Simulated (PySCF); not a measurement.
SMILES O(C)C(=O)[SiH2]CCC (GFN2-xTB optimised geometry):

```
20

C      1.985    -2.675    -1.094
C      2.650    -1.383    -0.641
C      1.774    -0.156    -0.893
Si     0.125    -0.147     0.052
C     -0.546     1.648     0.000
O      0.112     2.660    -0.006
O     -1.884     1.648     0.000
C     -2.531     2.917     0.000
H      1.717    -2.616    -2.146
H      2.659    -3.519    -0.960
H      1.082    -2.861    -0.519
H      3.596    -1.264    -1.176
H      2.881    -1.452     0.424
H      1.585    -0.077    -1.967
H      2.335     0.740    -0.616
H     -0.919    -0.996    -0.528
H      0.322    -0.486     1.467
H     -2.177     3.519    -0.839
H     -3.596     2.720    -0.090
H     -2.316     3.448     0.929
```

Calculation: PySCF 2.14.0 with B3LYP/def2-SVP.

Question: What are the frontier orbital energies and the dipole moment?

Answer: HOMO-2 -8.34 eV, HOMO-1 -8.28 eV, HOMO -7.12 eV, LUMO -0.40 eV, LUMO+1 0.98 eV; dipole moment 1.17 D.

On the same geometry PBE/def2-SVP run with PySCF gives HOMO-2 -7.15 eV, HOMO-1 -7.11 eV, HOMO -5.83 eV, LUMO -1.21 eV, LUMO+1 0.36 eV; dipole moment 1.06 D.

Meta-Löwdin charges at B3LYP/def2-SVP: C1 -0.28, C2 -0.14, C3 -0.39, Si4 0.60, C5 0.29, O6 -0.43, O7 -0.33, C8 -0.08, H9 0.09, H10 0.10, H11 0.09, H12 0.09, H13 0.08, H14 0.10, H15 0.11, H16 -0.11, H17 -0.10, H18 0.11, H19 0.11, H20 0.11.
